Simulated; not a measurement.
A geometry optimisation was started from the structure below. SbI3, multiplicity 5.

```xyz
4

Sb    -0.0020     0.0177     1.0108
I     -1.9123    -1.5131    -0.3204
I     -0.3491     2.3936    -0.3157
I      2.2634    -0.8982    -0.3747
```
Charge 0, spin multiplicity 5.

**Question.** What does the optimisation end at, by r2SCAN/def2-TZVP with def2 ECPs, unrestricted as run?

**Answer.** After 29 energy evaluations the energy has fallen by 55.3 kcal/mol and it ends as separated ISb + I2 (closest contact Sb1···I2 4.0 Å). Against the intended bonding: No longer counted as bonds: Sb1–I2 (2.79 → 3.99 Å), Sb1–I4 (2.81 → 4.33 Å). Newly counted as bonds: I2–I4 (4.22 → 3.04 Å). The end point (Cs): very flat minimum (lowest mode 8 cm⁻¹; its symmetry is not resolved).

Final geometry:
```xyz
4

Sb    -0.5947     1.1677     0.2703
I     -1.0574    -2.7539    -0.3030
I     -0.2681     3.8205     0.6653
I      1.9203    -2.2343    -0.6326
```

At this level the state lies 88.4 kcal/mol above the end found at multiplicity 1. At the end point <S²> = 6.02. Spin–orbit coupling is left out, which matters for heavy atoms. Which piece holds the spin is not read from the run. Bonds are judged by distance (1.2 times the sum of covalent radii, 1.32 for bridging hydrogen, 1.5 where pieces are held stiffly; atoms across a flat four-ring of two O, N, S or halogen bridges, and doubly bridged s-block atoms, are not joined).

The first relaxation and Hessian took around 28 core-minutes (rough).
